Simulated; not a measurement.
Reactions of CH6ClSbSi, SMILES `C[SiH](Cl)[SbH2]`.

Program: an electronic-structure code. Geometries: PBE0-D4/def2-TZVP. ΔE: electronic, gas phase. CBS: MP2 limit from def2 TZ/QZ plus the TZ coupled-cluster correction, frozen cores. This one scheme is used for every species. Functionals use def2-TZVPP. B3LYP here is the variant with VWN-RPA as its local correlation; programs differ in this. No spin–orbit coupling; open shells (•) take unrestricted orbitals. Elements past krypton have def2 core potentials. For Sb outer-core shells are correlated without core-valence functions, which leaves a few kJ/mol of doubt a bond. Each species was taken in one conformer, which may not be the lowest.

| reaction | r2SCAN-D4 (eV) | ωB97M-V (eV) | B2PLYP (eV) | B3LYP-D4 (eV) |
| --- | --- | --- | --- | --- |
| `C[SiH](Cl)[SbH2]` → `[CH3][SbH2]` + `[SiH]Cl` | 2.91 | 2.64 | 2.59 | 2.64 |
| `C[SiH](Cl)[SbH2]` + SiH₄ → `C[SiH]([SiH3])[SbH2]` + HCl | 0.96 | 1.04 | 1.04 | 0.98 |
| `C[SiH](Cl)[SbH2]` + `BS` → `BS[SiH](C)Cl` + `[SbH3]` | -0.25 | -0.27 | -0.23 | -0.22 |
| `C[SiH](Cl)[SbH2]` + `OC[SiH2]F` → `C[SiH](F)CO` + `Cl[SiH2][SbH2]` | -0.02 | -0.01 | -0.01 | 0.00 |
| `C[SiH](Cl)[SbH2]` + `CF` → `C[SiH](Cl)CF` + `[SbH3]` | 0.47 | 0.42 | 0.47 | 0.49 |
| `C[SiH](Cl)[SbH2]` + `BN` → `BN[SiH](C)Cl` + `[SbH3]` | -0.19 | -0.25 | -0.23 | -0.20 |
| `C[SiH](Cl)[SbH2]` → `C[Si]Cl` + `[SbH3]` | 2.46 | 2.22 | 2.21 | 2.24 |
| `C[SiH](Cl)[SbH2]` + `C=N` → `C=N[SiH](C)Cl` + `[SbH3]` | -0.26 | -0.28 | -0.28 | -0.26 |
| `C[SiH](Cl)[SbH2]` → `[SbH2]`• + `C[SiH]Cl`• | 2.49 | 2.67 | 2.50 | 2.55 |
| `C[SiH](Cl)[SbH2]` + `C=C=N` → `C=C=[N][SbH2]` + `C[SiH2]Cl` | 0.32 | 0.31 | 0.21 | 0.27 |

Task: Give the CCSD(T)/CBS values in the same order. (Best estimate.)

Result: The calculation gave: 2.72, 0.97, -0.21, 0.01, 0.54, -0.18, 2.37, -0.18, 2.80, 0.32 eV.

Largest T1 diagnostic: 0.015, for `C=C=[N][SbH2]`.

Wall times of runs on species here (2 to 13 atoms): PBE0-D4/def2-TZVPP single point (24 runs), 0.2 to 8 s each; r2SCAN-D4/def2-TZVPP single point (24 runs), 0.6 to 12 s each; PBE0-D4/def2-TZVP relaxation (24 runs), 0.65 to 78 s each; PBE0-D4/def2-TZVP vibrational analysis (20 runs), 1.5 s to 5.2 min each. They ran on 2 to 4 threads of various AMD EPYC, Arm Neoverse and Intel Xeon processors (where recorded). Some hosts were shared, and the program was a development build.
